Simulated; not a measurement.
The gradient vanishes at this geometry of IrH4 (point group Td).

```xyz
5

Ir     0.0000     0.0001     0.0002
H      0.0161     0.0019     1.7058
H      1.6026    -0.0091    -0.5839
H     -0.8023     1.3963    -0.5626
H     -0.8165    -1.3891    -0.5595
```
Charge 0, spin multiplicity 6.

Question: A frequency calculation with PBE0/def2-TZVP with def2 ECPs, unrestricted as run follows. What does it show?

Answer: Minimum. Vibrational wavenumbers (cm⁻¹): 454, 454, 454, 547, 547, 1759, 1759, 1759, 1837. At this level the state lies 102.4 kcal/mol above the end found at multiplicity 2. At this point <S²> = 8.75. Spin–orbit coupling is left out, which matters for heavy atoms.
